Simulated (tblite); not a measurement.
C6H14P (charge +1).
Z-matrix (Å and degrees, GFN2-xTB geometry), rows numbered from 1:
```
C 
C   1  1.3279
P   2  1.7866  1  122.60
C   3  1.8506  2  115.72  1   109.73
C   4  1.5278  3  107.35  2   -63.17
C   4  1.5283  3  106.50  2   177.22
C   4  1.5280  3  107.76  2    57.46
H   1  1.0792  2  122.42  3     0.74
H   1  1.0780  2  121.34  3  -179.30
H   2  1.0841  1  122.15  3   179.27
H   3  1.3779  2  108.49  1  -127.71
H   3  1.3763  2  108.21  1   -13.69
H   5  1.0899  4  111.21  3   -59.76
H   5  1.0895  4  111.44  3    61.82
H   5  1.0877  4  109.60  3  -178.89
H   6  1.0893  4  111.42  3   -62.33
H   6  1.0895  4  111.42  3    59.44
H   6  1.0878  4  109.43  3   178.54
H   7  1.0901  4  111.37  3    57.51
H   7  1.0878  4  109.43  3   176.55
H   7  1.0889  4  111.44  3   -64.45
```

Computed values, GFN2-xTB/tblite, gas phase, harmonic and unscaled. The method is semi-empirical: single wavenumbers can be off by several per cent or more. Modes of hydrogen on phosphorus can be 10 to 20 % off. One conformer, not necessarily the lowest.

Harmonic wavenumbers (cm⁻¹): 46.8, 58.8, 143.0, 185.5, 215.1, 231.6, 245.6, 261.8, 291.7, 343.5, 362.6, 378.3, 524.3, 574.0, 607.7, 736.1, 774.0, 826.9, 850.1, 919.4, 953.9, 955.7, 959.0, 991.1, 993.9, 1003.9, 1016.3, 1016.7, 1170.4, 1211.2, 1224.7, 1227.4, 1370.5, 1405.6, 1406.3, 1425.7, 1459.8, 1462.1, 1466.6, 1480.9, 1484.0, 1485.5, 1628.3, 2401.9, 2440.3, 3010.6, 3013.6, 3018.4, 3019.5, 3021.2, 3024.3, 3027.2, 3046.4, 3047.1, 3050.5, 3087.3, 3123.0.

A = 3458, B = 1320, C = 1280 MHz; mass 117.083 u (most abundant isotopes); point group C1, symmetry number 1.

Zero-point energy?

½Σν̃ = 39354 cm⁻¹ = 470.78 kJ/mol.

What is S at 298.15 K and 1 bar for an ideal gas of classical rigid rotors and harmonic oscillators?

Translation 168.26, rotation 118.82, vibration 126.37: S = 413.5 J/(mol K).

And Cp and H(298.15 K) − H(0)?

Cp = 169.29 J/(mol K), of which vibrations give 136.03 (their classical limit is 57 R = 473.9); H(298.15 K) − H(0) = 30.24 kJ/mol without the zero-point energy, 20.32 from vibrations.

How do the functions run with temperature in this model?

```csv
T (K),S (J/(mol K)),Cp (J/(mol K)),H − H(0) (kJ/mol),G − H(0) (kJ/mol),ln q(vib)
50,240.3,52.5,2.07,-9.94,0.53
100,285.0,80.0,5.37,-23.12,1.65
373.15,455.0,202.1,44.17,-125.61,9.06
500,521.2,251.0,73.01,-187.58,12.53
750,637.4,322.0,145.24,-332.78,19.15
1000,737.0,370.3,232.14,-504.89,25.36
```

q(vib) and H(0) count from the zero-point level.

Which modes carry the vibrational entropy at 298.15 K?

46.8 cm⁻¹: 20.70; 58.8 cm⁻¹: 18.82; 143.0 cm⁻¹: 11.56; 185.5 cm⁻¹: 9.51; 215.1 cm⁻¹: 8.37; 231.6 cm⁻¹: 7.81 J/(mol K); the other 51 give 49.61 together.

Blend soft modes into free rotors: weight 1/[1 + (100 cm⁻¹/ν̃)⁴] for the oscillator and the rest for a rotor with moment μB/(μ + B), μ = h/(8π²ν), B = 10⁻⁴⁴ kg m². What vibrational entropy results?

116.78 J/(mol K) in place of 126.37, which changes −T·S at 298.15 K by +2.86 kJ/mol.

Hindered rotation and anharmonicity are outside this model. Other conformers, if any are populated, would add a mixing term that is left out. The structure is chiral; the term R ln 2 for an equal mix with its mirror image is left out.

The GFN2-xTB harmonic vibrations run behind this (21 atoms in its input) took 0.66 s on one thread of Arm Neoverse V2, with a peak memory of 0.24 GiB. The host was shared with other jobs, which can slow a run.
